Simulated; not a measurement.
Task: Species: Cm24+. Configuration: [Xe] 4f14 5d4. Calculated with a radial shooting solver on a logarithmic mesh with Libxc functionals: Dirac Kohn-Sham, BLYP, spin-unpolarised, spherical densities, point nucleus; open shells are shared between the two j in proportion to 2j + 1; speed of light set to 685.18 atomic units (5 times the physical value, a model run). Some entries of the table are withheld. Estimate them.

orbital,occ.,eigenvalue (Ry),r(max) (bohr),<1/r> (bohr^-1)
1s1/2,2,-8151.618,0.01036,96.39
2s1/2,2,-1465.857,0.05612,22.95
2p1/2,2,-1421.620,0.04330,23.00
2p3/2,4,-1411.839,0.04362,22.77
3s1/2,2,-406.4000,0.1514,9.055
3p1/2,2,-384.6342,0.1417,9.021
3p3/2,4,-382.3983,0.1423,8.961
3d3/2,4,-341.9772,0.1106,8.915
3d5/2,6,-341.3560,0.1108,8.897
4s1/2,2,-135.4598,0.3279,4.148
4p1/2,2,-125.2484,0.3240,(1)
4p3/2,4,-124.6527,0.3252,(2)
4d3/2,4,(3),0.3117,3.914
4d5/2,6,(4),0.3121,3.908
4f5/2,6,-79.24987,0.2616,3.697
4f7/2,8,-79.20362,0.2617,3.694
5s1/2,2,-59.12937,0.6492,2.075
5p1/2,2,-54.79028,0.6619,2.008
5p3/2,4,-54.61521,0.6639,2.001
5d3/2,1.6,-46.82226,0.6903,1.867
5d5/2,2.4,-46.78048,0.6910,1.865

Result: 
(1) 4p1/2 <1/r> (bohr^-1): 4.076
(2) 4p3/2 <1/r> (bohr^-1): 4.054
(3) 4d3/2 eigenvalue (Ry): -105.6888
(4) 4d5/2 eigenvalue (Ry): -105.5363

The run behind this took 0.18 s (wall time) on one thread (processor not recorded).
